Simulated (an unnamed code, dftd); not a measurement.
System: C2H2B, charge 0, doublet. C2H2B (SMILES [BH]C#C, doublet).
B3LYP-D3(BJ)/def2-TZVP minimum from the unnamed code:
```xyz
5

B      0.2892    -1.3538    -0.4047
C      0.0007     0.0021    -0.0070
C     -0.2524     1.1140     0.4334
H     -0.4724     2.0820     0.8149
H      0.5366    -2.0092    -1.3493
```
Charge 0, spin multiplicity 2.

Property: enthalpy of formation at 298 K (by atomisation, with harmonic B3LYP-D3(BJ) thermal terms and the atoms' measured values of the G2/97 table; no spin-orbit terms), in kcal/mol. Radicals and triplets start from unrestricted determinants; spin-orbit coupling is neglected. Correlated methods leave the cores frozen. Rows without X2C or -DK are non-relativistic. CBS(X,Y): correlation extrapolated as X^-3, Hartree-Fock from the larger set (Q,5: extrapolated as (X+1)exp(-9√X)). A bracket is a step between two methods taken in the basis named. Functionals run without relativity, which enters their misses. Double hybrids freeze cores in their MP2 part. 'core' is core correlation in cc-pwCVTZ, 'X2C' scalar relativity in cc-pVTZ-DK, both at CCSD(T). Where a partner has so few electrons that a lower coupled-cluster level is exact, that level stands in. The UHF reference of C2H2B ([BH]C#C, doublet) is spin-contaminated (<S^2> up to 0.18 over the pure value in the sets run).

```json
[
 {"level": "HF/cc-pVDZ", "program": "unnamed code", "enthalpy of formation at 298 K (kcal/mol)": "245.0", "difference against the last row": "128.0"},
 {"level": "HF/CBS(cc-pVQZ,cc-pV5Z)", "program": "unnamed code", "enthalpy of formation at 298 K (kcal/mol)": "234.9", "difference against the last row": "117.9"},
 {"level": "PBE-D4/def2-TZVPD", "program": "unnamed code + dftd4", "enthalpy of formation at 298 K (kcal/mol)": "93.6", "difference against the last row": "-23.4"},
 {"level": "r2SCAN/def2-TZVPD", "program": "unnamed code", "enthalpy of formation at 298 K (kcal/mol)": "106.6", "difference against the last row": "-10.4"},
 {"level": "PBE0-D4/def2-TZVPD", "program": "unnamed code + dftd4", "enthalpy of formation at 298 K (kcal/mol)": "107.0", "difference against the last row": "-10.0"},
 {"level": "CAM-B3LYP/def2-TZVPD", "program": "unnamed code", "enthalpy of formation at 298 K (kcal/mol)": "113.4", "difference against the last row": "-3.6"},
 {"level": "wB97X-V/def2-TZVPD", "program": "unnamed code", "enthalpy of formation at 298 K (kcal/mol)": "119.1", "difference against the last row": "2.1"},
 {"level": "B2PLYP-D3(BJ)/def2-TZVPD", "program": "unnamed code + dftd3", "enthalpy of formation at 298 K (kcal/mol)": "114.8", "difference against the last row": "-2.2"},
 {"level": "MP2/CBS(cc-pVTZ,cc-pVQZ)", "program": "unnamed code", "enthalpy of formation at 298 K (kcal/mol)": "111.5", "difference against the last row": "-5.5"},
 {"level": "CCSD/CBS(cc-pVQZ,cc-pV5Z)", "program": "unnamed code", "enthalpy of formation at 298 K (kcal/mol)": "131.1", "difference against the last row": "14.1"},
 {"level": "CCSD(T)/CBS(cc-pVTZ,cc-pVQZ)", "program": "unnamed code", "enthalpy of formation at 298 K (kcal/mol)": "120.1", "difference against the last row": "3.1"},
 {"level": "CCSDT(Q)/cc-pVDZ", "program": "unnamed code", "enthalpy of formation at 298 K (kcal/mol)": "159.3", "difference against the last row": "42.3"},
 {"level": "CCSDT(Q)/cc-pVTZ", "program": "unnamed code", "enthalpy of formation at 298 K (kcal/mol)": "132.0", "difference against the last row": "15.0"},
 {"level": "CCSD(T)/CBS(cc-pVQZ,cc-pV5Z) + [CCSDT(Q) - CCSD(T)]/cc-pVTZ + core + X2C", "program": "unnamed code", "enthalpy of formation at 298 K (kcal/mol)": "117.0", "difference against the last row": "0.0"}
]
```
